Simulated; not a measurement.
The gradient vanishes at this geometry of PbH2.

```xyz
3

Pb     0.0000     0.0000     0.0000
H      0.0000     0.0000     1.6641
H      0.0000     0.0000    -1.6641
```
Charge 0, spin multiplicity 1.

### Question
Minimum or saddle, according to frozen-core CCSD(T)/def2-TZVP with def2 ECPs, restricted?

### Answer
Saddle of order 2, 2363i, 2363i cm⁻¹. Harmonic wavenumbers (cm⁻¹): 2363i, 2363i, 2014, 2177. The lowest imaginary mode moves mainly H2, H3. Stepping along it and relaxing lowers the energy by 325.2 kJ/mol: the bonds are kept, in a shape that is bent, 90° (that point against this one: H–Pb 1.84 against 1.66 Å; sorted bond angles differing by up to 90°), and the point group is then C2v (minimum). Frozen orbitals beyond the core potentials: 4. Spin–orbit coupling is left out, which matters for heavy atoms. At the first point: The log notes that the restricted HF determinant, a minimum among restricted ones, is lowered by spin polarisation, as is common in HF with low-lying triplets, stretched bonds or diradicals.
